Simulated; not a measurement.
`C#CBP`, relaxed with RKS PBE-D4/def2-SVP in the Gaussian-basis code of the program from a rough embedded geometry. The force threshold is 0.03 eV/Å; the program also tests the step.

The species carries charge 0 and has multiplicity 1.

Start:

```xyz
8

C     1.546    1.480    0.002
C     0.676    0.758   -0.337
B    -0.475   -0.158   -0.723
P    -1.626   -0.909    0.646
H     2.423    2.097    0.248
H    -0.779   -0.278   -1.875
H    -0.643   -0.723    1.708
H    -1.121   -2.268    0.331
```

Q: By how much does the energy fall, and how many steps does the optimiser take? (Best estimate.)

A: The calculation gave: 31.89 kJ/mol, in 7 steps.

Q: Which bonds change most? (Best estimate.)

A: the program gave: B3–P4 from 1.940 to 1.886 Å; P4–H8 from 1.484 to 1.431 Å; C1–C2 from 1.181 to 1.233 Å; P4–H7 from 1.459 to 1.430 Å.

Q: Give the relaxed structure. (Estimate.)

A: the program gave:
```xyz
8

C     1.614    1.632   -0.062
C     0.723    0.827   -0.340
B    -0.354   -0.180   -0.663
P    -1.489   -0.864    0.679
H     2.399    2.341    0.168
H    -0.619   -0.459   -1.817
H    -0.602   -1.077    1.781
H    -1.672   -2.219    0.254
```
